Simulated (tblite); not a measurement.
Compound: C9H7 (charge -1).
SMILES: `c1ccc2[cH-]ccc2c1`

All values are computed: GFN2-xTB (tblite) harmonic vibrations without scaling, gas phase. The method is semi-empirical: single wavenumbers can be off by several per cent or more.

Harmonic wavenumbers (cm⁻¹): 206.3, 226.9, 386.1, 392.5, 529.6, 530.6, 554.5, 573.6, 678.9, 729.9, 735.5, 749.4, 756.2, 823.9, 830.5, 848.9, 864.7, 866.5, 892.6, 1061.9, 1074.8, 1094.5, 1139.1, 1182.7, 1194.1, 1238.6, 1328.5, 1338.9, 1370.1, 1420.9, 1438.2, 1479.0, 1506.2, 1563.9, 1596.0, 2952.0, 2956.2, 2967.3, 2985.4, 2989.3, 3018.6, 3033.6.

A = 3938, B = 1660, C = 1168 MHz; mass 115.055 u (most abundant isotopes); point group C2v, symmetry number 2.

Q: What is the zero-point energy?

A: ½Σν̃ = 27053 cm⁻¹ = 323.63 kJ/mol.

Q: What is S at 500 K and 1 bar for an ideal gas of classical rigid rotors and harmonic oscillators?

A: Translation 178.79, rotation 118.40, vibration 111.45: S = 408.6 J/(mol K).

Q: And Cp and H(500 K) − H(0)?

A: Cp = 198.66 J/(mol K), of which vibrations give 165.40 (their classical limit is 42 R = 349.2); H(500 K) − H(0) = 52.10 kJ/mol without the zero-point energy, 35.48 from vibrations.

Q: Which modes carry the vibrational entropy at 500 K?

A: 206.3 cm⁻¹: 12.77; 226.9 cm⁻¹: 12.01; 386.1 cm⁻¹: 7.85; 392.5 cm⁻¹: 7.73; 529.6 cm⁻¹: 5.57; 530.6 cm⁻¹: 5.56 J/(mol K); the other 36 give 59.95 together.

Q: What must be added to the electronic energy to get the Gibbs energy at 500 K and 1 bar?

A: ZPE + [H(500 K) − H(0)] − T·S = 323.63 + 52.10 − 204.32 = 171.41 kJ/mol.

Q: How do the functions run with temperature in this model?

A: 
```json
{"T (K)": "150", "S (J/(mol K))": "267.8", "Cp (J/(mol K))": "58.7", "H − H(0) (kJ/mol)": "6.16", "G − H(0) (kJ/mol)": "-34.01", "ln q(vib)": "0.35"}
{"T (K)": "250", "S (J/(mol K))": "307.0", "Cp (J/(mol K))": "99.8", "H − H(0) (kJ/mol)": "14.00", "G − H(0) (kJ/mol)": "-62.74", "ln q(vib)": "1.22"}
{"T (K)": "298.15", "S (J/(mol K))": "326.4", "Cp (J/(mol K))": "121.4", "H − H(0) (kJ/mol)": "19.32", "G − H(0) (kJ/mol)": "-77.99", "ln q(vib)": "1.79"}
{"T (K)": "400", "S (J/(mol K))": "368.2", "Cp (J/(mol K))": "164.0", "H − H(0) (kJ/mol)": "33.91", "G − H(0) (kJ/mol)": "-113.36", "ln q(vib)": "3.23"}
{"T (K)": "600", "S (J/(mol K))": "447.4", "Cp (J/(mol K))": "226.4", "H − H(0) (kJ/mol)": "73.41", "G − H(0) (kJ/mol)": "-195.03", "ln q(vib)": "6.62"}
{"T (K)": "900", "S (J/(mol K))": "550.7", "Cp (J/(mol K))": "281.6", "H − H(0) (kJ/mol)": "150.42", "G − H(0) (kJ/mol)": "-345.23", "ln q(vib)": "12.04"}
```

q(vib) and H(0) count from the zero-point level.

Hindered rotation and anharmonicity are outside this model.

Run on one thread of an x86-64 server, on a shared host. This covers the Hessian and the dipole derivatives.
